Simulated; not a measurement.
This geometry of CH3BrN2 (7 atoms, charge 0, multiplicity 1) is a first-order saddle point.

Level of theory: RKS PBE0-D4/def2-SVP.

```xyz
7
Properties=species:S:1:pos:R:3
N -1.386 0.675 -0.126
C -0.351 -0.013 -0.271
N 0.791 -0.022 0.546
Br -0.294 -1.217 -1.791
H -1.272 1.257 0.710
H 1.614 0.218 -0.008
H 0.959 -0.967 0.894
```

Task: Which two structures does it join? (They come from a converged band through this point; their orientation in space is the band's.)

Result: No bond is made or broken. The dihedral N1–C2–N3–H7 goes from 168 to -12°. The two ends are copies of one structure, up to a mirror image or an exchange of like atoms.

Initial state:

```xyz
7
Properties=species:S:1:pos:R:3
N -1.096 0.931 -0.442
C -0.386 -0.091 -0.268
N 0.840 -0.249 0.304
Br -1.038 -1.773 -0.937
H -0.661 1.771 -0.054
H 1.225 0.521 0.837
H 1.178 -1.177 0.513
```

Final state:

```xyz
7
Properties=species:S:1:pos:R:3
N -1.018 0.955 -0.562
C -0.377 -0.089 -0.282
N 0.682 -0.299 0.548
Br -0.945 -1.743 -1.081
H -0.640 1.777 -0.085
H 1.179 -1.177 0.510
H 1.179 0.507 0.907
```

Task: How far does it lie above each of them?

Result: 0.31 eV above the first and 0.31 eV above the second. This is the barrier of this one path; another mechanism may lie lower.

The run took 8.5 min on 1 thread of Intel(R) Xeon(R) Processor @ 2.70GHz, on a shared host, peak memory 0.2 GiB.
